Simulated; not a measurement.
Geometry (Å), basis def2-TZVPD:
```xyz
3

Ga     0.00000     0.00000     0.00000
Cl     0.00000     0.00000    -2.03809
Cl     0.00000     0.00000     2.03809
```

Output of a run of the program:

```
WARN dft: RAYON_NUM_THREADS=1 ignored (pool sized by the plan → 1); use --threads N
Functional definition: r2SCANh
integrals: 0.08 GiB planned
967 factors; their error is unknown
mean field: 0.69 GiB planned
mean field evaluation 1: about -77411.6026 eV, gradient 4.5e1 eV
mean field evaluation 2: about -77404.1035 eV, gradient 7.7e1 eV
mean field evaluation 4: about -77415.7649 eV, gradient 1.7e0 eV
mean field evaluation 8: about -77415.7655 eV, gradient 1.6e-2 eV
mean field evaluation 16: about -77415.8402 eV, gradient 7.5e-6 eV
mean field -77415.84023933 eV, -2844.9796544543 hartree, gradient 6.8e-6 eV, S^2 0.000000; 0 other end points of the search recorded, 0 dependent functions left out
the calculation of the forces begins
reference -77415.84025416 eV, -2844.9796549991 hartree; 32, 32 occupied and 114, 114 virtual orbitals, 967 factors
Total energy: -77415.84025416 eV, -2844.9796549991 hartree
Atom 0 at     0.000000     0.000000     0.000000 Å, force     0.000000    -0.000000    -0.000000 eV/Å
Atom 1 at    -0.000000    -0.000000    -2.038093 Å, force    -0.000000     0.000000     0.459224 eV/Å
Atom 2 at     0.000000     0.000000     2.038093 Å, force    -0.000000     0.000000    -0.459224 eV/Å
Dipole moment:     0.000000     0.000000     0.000000 e Å
```

**Question.** Write an input that produces this run.

**Answer.** This is not unique; one that fits is 
Input:
```yaml
crystal:
  periodic: [false, false, false]
  atoms:
    - {symbol: Ga, position_ang: [0.00000000, 0.00000000, 0.00000000]}
    - {symbol: Cl, position_ang: [-0.00000000, -0.00000000, -2.03809334]}
    - {symbol: Cl, position_ang: [0.00000000, 0.00000000, 2.03809334]}
basis:
  gaussian:
    orbitals: def2-TZVPD
hamiltonian:
  xc: {name: r2SCANh}
total_charge: 1
output: {forces: true}
```
